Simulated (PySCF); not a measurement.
**Electron correlation in V+ (vanadium, charge +1)**

[Ar] 3d3 4s1, high-spin 5F determinant (an excited configuration). Calculation: PySCF 2.14, in def2-TZVPPD; no relativity, point nucleus. Frozen: [Ar]; 4 electrons correlated.

```tsv
level	correlation energy (mhartree)
CCSD	-32.08
(T)	-0.30
CCSD(T)	-32.38
```

Diagnostics: T1 = 0.0068, D1 = 0.0128, largest double amplitude 0.021.

Cost of the coupled-cluster step: of the order of 1.7 core-seconds, for 4 correlated electrons.
